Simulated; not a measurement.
Results of a calculation; reference values are marked as such.
Cf LXXI, configuration [Ar] 3d10. Level of theory: scalar-relativistic Kohn-Sham, BLYP, spin-polarised, spherical densities, finite nucleus; Fermi nuclear charge, rms radius 5.84 fm (estimated from 0.836 A^(1/3) + 0.57 fm) (a radial shooting solver on a logarithmic mesh with Libxc functionals).

Normalised radial functions P(r) = r R(r), r in bohr:

r	3s	3p	3d
0.001351	0.8232	0.0445	0.0003
0.00186	0.9633	0.0733	0.0008
0.002582	1.0980	0.1218	0.0018
0.003556	1.1936	0.1982	0.0041
0.004897	1.2116	0.3182	0.0094
0.006798	1.0879	0.5060	0.0220
0.009362	0.7598	0.7699	0.0494
0.01289	0.1794	1.1150	0.1086
0.0179	-0.6412	1.5068	0.2351
0.02465	-1.4545	1.7898	0.4747
0.03394	-1.8531	1.7227	0.8933
0.04712	-1.2979	0.9811	1.5439
0.06489	0.3271	-0.4743	2.3032
0.08936	2.2644	-2.1398	2.8756
0.124	3.1313	-2.9914	2.8164
0.1708	2.3136	-2.3897	1.9909
0.2352	0.9320	-1.0957	0.9066
0.3266	0.1690	-0.2403	0.2155
0.4497	0.0119	-0.0219	0.0230

3s: eigenvalue -11123.8 eV, 2 radial nodes at r = 0.0139, 0.0615 bohr, <r> = 0.132 bohr, 90 % of the charge inside 0.193 bohr. 3p: eigenvalue -9762.6 eV, 1 radial node at r = 0.0592 bohr, <r> = 0.136 bohr, 90 % of the charge inside 0.203 bohr. 3d: eigenvalue -8751.1 eV, 0 radial nodes, <r> = 0.123 bohr, 90 % of the charge inside 0.189 bohr.

Timing: the calculation behind this took 0.13 s (wall time) on one thread (processor not recorded).
